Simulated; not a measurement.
Single points on BeMe(CF3) (C₂H₃BeF₃).

```yaml
crystal:
  periodic: [false, false, false]
  atoms:
    - {symbol: Be, position_ang: [-0.005084, 0.009849, 0.069178]}
    - {symbol: C, position_ang: [-0.004901, -0.014016, 1.731801]}
    - {symbol: H, position_ang: [-0.845425, 0.562685, 2.157345]}
    - {symbol: H, position_ang: [0.921665, 0.414625, 2.153583]}
    - {symbol: H, position_ang: [-0.090114, -1.041306, 2.129103]}
    - {symbol: C, position_ang: [0.002335, 0.018033, -1.670593]}
    - {symbol: F, position_ang: [-1.096576, -0.563415, -2.198613]}
    - {symbol: F, position_ang: [1.061985, -0.648987, -2.179825]}
    - {symbol: F, position_ang: [0.056126, 1.262543, -2.191970]}
basis:
  gaussian: {orbitals: STO-3G}
hamiltonian: {xc: hf}
scf: {omitted_lower_state_checks: [starts]}
output: {orbitals: {seedname: orbitals}}
```

The file start.molden holds the orbitals of an earlier run on this structure, at another level or in another basis.

```sh
$ dft run in.yaml --threads 4 --pin off --events-out ev --progress --plain --max-ram 3916MiB
```

It prints (some lines left out):

```
Functional definition: HF
464 factors; integrals over basis functions are off by at most 5.0e-4 eV
mean field evaluation 1: about -10473.1342 eV, gradient 3.8e1 eV
mean field evaluation 2: about -10473.8663 eV, gradient 3.9e1 eV
mean field evaluation 4: about -10479.2526 eV, gradient 2.5e0 eV
mean field evaluation 8: about -10479.2834 eV, gradient 8.9e-2 eV
mean field -10479.28342990 eV, -385.1065629353 hartree, gradient 4.7e-5 eV, S^2 0.000000; 0 other end points of the search recorded, 0 dependent functions left out
reference -10479.28342990 eV, -385.1065629353 hartree; 23, 23 occupied and 10, 10 virtual orbitals, 464 factors
Total energy: -10479.28342990 eV, -385.1065629353 hartree
Checks for a lower state left out: starts
```

As the first input, with `gaussian: {orbitals: def2-TZVP, initial_orbitals: start.molden}`, `hamiltonian: {xc: r2scan, dispersion: d4}` (abridged; 2 s):

```
Functional definition: r2SCAN
mean field -10674.53737770 eV, -392.2820131693 hartree, gradient 1.2e-5 eV, S^2 0.000000
Total energy: -10674.56897566 eV, -392.2831743729 hartree
Checks for a lower state left out: starts
```

As the first input, with `gaussian: {orbitals: def2-TZVP, initial_orbitals: start.molden}`, `hamiltonian: {xc: {name: B97M-V}}` (abridged; 4.1 s):

```
Functional definition: B97M-V
mean field -10677.05119971 eV, -392.3743944241 hartree, gradient 1.8e-5 eV, S^2 0.000000
Total energy: -10677.05125861 eV, -392.3743965888 hartree
Checks for a lower state left out: starts
```

First input, but with `gaussian: {orbitals: def2-TZVP, initial_orbitals: start.molden}`, `hamiltonian: {xc: {name: CAM-B3LYP}, dispersion: d4}` (abridged; 1.5 s):

```
Functional definition: CAM-B3LYP
mean field -10676.20566061 eV, -392.3433214353 hartree, gradient 1.7e-5 eV, S^2 0.000000
Total energy: -10676.30539783 eV, -392.3469867104 hartree
Checks for a lower state left out: starts
```

As the first input, with `gaussian: {orbitals: def2-TZVPP, initial_orbitals: start.molden}`, `correlation: {method: ccsd_t}` and without the key `hamiltonian` (abridged; 3.3 min):

```
Functional definition: HF
mean field -10628.90539710 eV, -390.6050688127 hartree, gradient 3.4e-6 eV, S^2 0.000000
5 core orbitals not correlated: weight in the atoms' cores, before any rotation towards them, 1.000 or more for the frozen orbitals, at most 0.000 for the correlated occupied ones
second order -31.16981855 eV of doubles, -0.00000000 eV of singles
cycle   1  -31.11514021 eV  change    5.5e-2 eV  update   1.1e-1
cycle   2  -31.74865024 eV  change   -6.3e-1 eV  update   3.2e-2
cycle   3  -31.89348186 eV  change   -1.4e-1 eV  update   1.6e-2
cycle   4  -31.87596087 eV  change    1.8e-2 eV  update   3.8e-3
cycle   5  -31.87320214 eV  change    2.8e-3 eV  update   1.9e-3
cycle   6  -31.87457378 eV  change   -1.4e-3 eV  update   5.7e-4
cycle   7  -31.87449274 eV  change    8.1e-5 eV  update   2.0e-4
cycle   8  -31.87434489 eV  change    1.5e-4 eV  update   6.5e-5
cycle   9  -31.87434749 eV  change   -2.6e-6 eV  update   1.8e-5
perturbative correction -1.01385806 eV, -0.0372585966 hartree
Total energy: -10661.79360266 eV, -391.8136880745 hartree
Checks for a lower state left out: starts
```

Geometry: PBE0-D4/def2-SVP.

Correlated methods freeze 5 core orbitals.

Timing: 5 timed runs behind this (inputs of 9 atoms) needed 0.1 s to 3.3 min of wall time each (median 2 s), on 4 threads of Arm Neoverse V2. Of these: B97M-V/def2-TZVP single point, 4.1 s; CCSD(T)/def2-TZVPP single point, 3.3 min. The times give a sense of scale, and aren't a controlled comparison. The hosts were shared, and the program was a development build.
